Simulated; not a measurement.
Isolated molecules relaxed with PBE0-D4/def2-TZVP; ΔE leaves out vibrations. CCSD(T)/CBS adds triple-zeta CCSD(T) − MP2 to the extrapolated MP2 energy (def2 sets, frozen cores). def2 core potentials past Kr. For Cd outer-core shells are correlated without core-valence functions, which leaves a few kJ/mol of doubt a bond. One conformer a species, not always the lowest.

`CCC(C)(C)C(C)(C)C` + `[CH3][Cd][OH]` → `[CH3][Cd][O]C(C)(C)C` + `CCC(C)C`  (substitution at a C–C bond)

`CCC(C)(C)C(C)(C)C`:

Cartesian coordinates in Å:
```
C 0.128 2.137 1.923
C -0.237 1.479 0.601
C 0.327 0.062 0.367
C 0.101 -0.790 1.618
C 1.836 0.170 0.141
C -0.373 -0.596 -0.881
C 0.378 -1.847 -1.343
C -1.809 -1.015 -0.556
C -0.426 0.370 -2.068
H -0.251 3.162 1.948
H -0.303 1.610 2.776
H 1.208 2.190 2.077
H 0.104 2.125 -0.214
H -1.329 1.450 0.526
H -0.934 -0.745 1.965
H 0.351 -1.838 1.440
H 0.737 -0.444 2.435
H 2.302 0.739 0.948
H 2.076 0.677 -0.796
H 2.313 -0.812 0.126
H 0.528 -2.564 -0.533
H -0.199 -2.353 -2.122
H 1.355 -1.604 -1.766
H -1.840 -1.838 0.160
H -2.306 -1.357 -1.468
H -2.402 -0.192 -0.152
H -0.795 -0.157 -2.952
H -1.099 1.209 -1.885
H 0.559 0.772 -2.317
```

`[CH3][Cd][OH]`:

Cartesian coordinates in Å:
```
C -0.788 1.058 0.348
Cd 0.316 -0.607 -0.252
O 1.261 -2.222 -0.883
H -0.967 1.714 -0.504
H -0.242 1.611 1.112
H -1.747 0.740 0.759
H 2.168 -2.294 -0.579
```

`[CH3][Cd][O]C(C)(C)C`:

```xyz
19

C    -0.763   -3.375   -1.980
Cd   -0.517   -1.863   -0.562
O    -0.336   -0.536    0.899
C     0.131    0.772    0.698
C     0.120    1.453    2.064
C    -0.787    1.527   -0.261
C     1.554    0.754    0.144
H    -0.130   -3.177   -2.846
H    -0.484   -4.338   -1.551
H    -1.803   -3.418   -2.304
H     0.473    2.486    2.001
H    -0.894    1.452    2.469
H     0.763    0.904    2.755
H    -1.813    1.508    0.114
H    -0.482    2.569   -0.387
H    -0.775    1.057   -1.251
H     2.204    0.180    0.807
H     1.966    1.761    0.037
H     1.571    0.283   -0.847
```

`CCC(C)C`:

Z-matrix (Å, degrees):
```
C
C 1 1.519
H 1 1.094 2 111.0
H 1 1.092 2 112.0 3 120.3
H 1 1.092 2 111.1 3 -119.7
C 2 1.527 1 114.7 3 -56.1
H 2 1.098 1 109.7 3 -178.7
H 2 1.096 1 109.1 3 65.7
C 6 1.522 2 112.3 1 -62.6
C 6 1.522 2 110.4 1 173.6
H 6 1.099 2 107.5 1 56.0
H 9 1.092 6 112.2 2 60.5
H 9 1.095 6 110.5 2 -59.9
H 9 1.093 6 111.0 2 -179.2
H 10 1.093 6 111.4 2 -177.8
H 10 1.095 6 110.6 2 62.5
H 10 1.093 6 111.4 2 -57.2
```

```tsv
species	CCSD(T)/CBS(def2) energy (Eh)
`CCC(C)(C)C(C)(C)C`	-354.54706
`[CH3][Cd][OH]`	-283.34678
`[CH3][Cd][O]C(C)(C)C`	-440.38530
`CCC(C)C`	-197.50425
```

Question: Work out ΔE.

Answer: ΔE = (-440.38530) + (-197.50425) − (-354.54706) − (-283.34678) = 0.00429 Eh = +11.3 kJ/mol.

Largest T1 diagnostic among the species: 0.014.

From PBE to PBE0 (25 % exact exchange), in def2-TZVPP and without D4, ΔE moves by +4.5 kJ/mol. In def2-TZVPP, CCSD(T) changes the Hartree–Fock value by +50.1 kJ/mol (the triples alone add +5.1 kJ/mol) and MP2 changes it by +62.4 kJ/mol. Leaving LDA and LC-ωPBE aside and taking each functional with its dispersion term where it has one, the values, not all of them listed here, spread over 18.3 kJ/mol, from B2PLYP to ωB97M-V. LDA lies +27.9 kJ/mol from PBE without D4.

Wall-clock times of runs on species here (7 to 29 atoms): LC-wPBE/def2-TZVPP single point (4 runs), 1.2 to 16 s each on 2 to 4 threads, plus one NVIDIA H100 GPU for 3 of the runs; PBE0-D4/def2-TZVPP single point (4 runs), 1.2 to 21 s each on 2 to 4 threads, plus one NVIDIA H100 GPU for 3 of the runs; B97M-V/def2-TZVPP single point (4 runs), 4.8 to 17 s each on 2 to 4 threads, plus one NVIDIA H100 GPU for 3 of the runs; PBE0-D4/def2-TZVP relaxation (4 runs), 13 to 72 s each on 2 to 4 threads, plus one NVIDIA H100 GPU for 3 of the runs; PBE0-D4/def2-TZVP vibrational analysis, 28 s on 4 threads; CCSD(T)/def2-TZVPP single point (4 runs), 34 s to 2.1 min each on 2 to 4 threads, plus one NVIDIA H100 GPU for 3 of the runs. They ran on AMD EPYC 7R13 or Arm Neoverse V2. The hosts and some GPUs were shared, and the program was a development build.
